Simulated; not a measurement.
Reactions of C₂H₈OSSi (`[SiH3]OCCS`).

Gas-phase electronic energies from the program, PBE0-D4/def2-TZVP geometries. CCSD(T)/CBS adds triple-zeta CCSD(T) − MP2 to the extrapolated MP2 energy (def2 sets, frozen cores). This one scheme is used for every species. Elements past krypton have def2 core potentials. For Te outer-core shells are correlated without core-valence functions, which leaves a few kJ/mol of doubt a bond. One conformer a species, not always the lowest.

```csv
reaction,CCSD(T)/CBS(def2) (kJ/mol)
`[SiH3]OCCS` + H₂S → `[SiH3]OCS` + CH₃SH,?
`[SiH3]OCCS` + H₂Te → `SC[TeH]` + `CO[SiH3]`,?
`[SiH3]OCCS` + `O[SiH2]S` → `SCO[SiH2]S` + `CO[SiH3]`,61
`[SiH3]OCCS` + NH₃ → `NCO[SiH3]` + CH₃SH,20
`[SiH3]OCCS` + `CCC` → `CC(C)CCS` + `O[SiH3]`,-49
`[SiH3]OCCS` + `C#C` → `C#CCCS` + `O[SiH3]`,-64
```

**Question.** Fill in the missing values. (Estimate.)

**Answer.** Computed: `[SiH3]OCCS` + H₂S → `[SiH3]OCS` + CH₃SH: +24.0 kJ/mol; `[SiH3]OCCS` + H₂Te → `SC[TeH]` + `CO[SiH3]`: +12.0 kJ/mol.

Largest T1 diagnostic: 0.013, for `C#C`.

Wall-clock times of runs on species here: PBE0-D4/def2-TZVP vibrational analysis (14 runs), 1.5 s to 4.7 min each. They ran on 2 to 4 threads of various AMD EPYC, Arm Neoverse and Intel Xeon processors (where recorded). Some shared hosts; development build.
